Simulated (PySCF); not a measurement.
C$_{2}$H$_{6}$BF$_{3}$Si (SMILES CB(C)[Si](F)(F)F), singlet, geometry from GFN2-xTB; PBE0/6-31G (PySCF).

This input is right and runs as meant.

PySCF was given this input:
```python
from pyscf import gto, scf, dft

mol = gto.Mole()
mol.atom = '''
    Si    0.602228   -0.175541    0.060585
    F     1.242048   -0.011427    1.521124
    F     0.961560   -1.703220   -0.262306
    F     1.687137    0.586503   -0.839130
    B    -1.254089    0.363691   -0.138686
    C    -2.406654   -0.665538    0.149447
    C    -1.607046    1.831046   -0.576982
    H    -2.242451   -1.239858    1.060434
    H    -2.415496   -1.407553   -0.651938
    H    -3.402907   -0.232076    0.193958
    H    -2.638548    1.975006   -0.890100
    H    -1.442924    2.489320    0.279498
    H    -0.952924    2.214532   -1.358593
'''
mol.basis = '6-31g'
mol.charge = 0
mol.spin = 0
mol.verbose = 4
mol.build()

mf = dft.RKS(mol)
mf.xc = 'pbe0'
mf.kernel()
```

It converges to -693.16797 Eh.

Edit:
```diff
 mf = dft.RKS(mol)
-mf.xc = 'pbe0'
+mf = mf.define_xc_('0.25*HF + 0.75*PBE, PBE', xctype='GGA')
 mf.kernel()
```

Problem. What happens when this is run?

Solution. The hybrid was given through define_xc_ with an HF term. The run ends without an error, but the exact-exchange term is dropped: -676.49115 Eh against -693.16797 Eh for the correct input.

Edit:
```diff
 mf = dft.RKS(mol)
-mf.xc = 'pbe0'
+mf.xc = '0.25*HF + 0.75*PBE + PBE'
 mf.kernel()
```

Problem. What happens when this is run?

Solution. The text has no comma between exchange and correlation. The run ends without an error, but with the wrong result: -763.23722 Eh against -693.16797 Eh for the correct input (-70.07 Eh). Signs: functional in use 0.25*HF + 0.75*PBE + PBE in place of pbe0.

Edit:
```diff
 mf = dft.RKS(mol)
-mf.xc = 'pbe0'
+mf.xc = '25*HF + 0.75*PBE, PBE'
 mf.kernel()
```

Problem. What happens when this is run?

Solution. Exact exchange was typed in per cent. The run ends without an error, but with the wrong result: -2689.11656 Eh against -693.16797 Eh for the correct input (-1995.95 Eh). Signs: functional in use 25*HF + 0.75*PBE, PBE in place of pbe0.
